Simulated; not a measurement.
Input:

Input:
```yaml
crystal:
  periodic: [false, false, false]
  atoms:
    - {symbol: Ag, position_ang: [-0.00000000, -0.00000000, -0.65217153]}
    - {symbol: Cl, position_ang: [0.00000000, 0.00000000, 1.80306248]}
basis:
  gaussian:
    orbitals: def2-TZVPD
hamiltonian:
  xc: {name: B2PLYP}
total_charge: 1
magnetization: {spin_polarized: true, initial_magnetization: 1}
correlation: {electrons: outside_noble_gas}
```

Task: Predict the final energy.

Result: -606.54496 Eh (B2PLYP/def2-TZVPD). The basis has 86 functions.
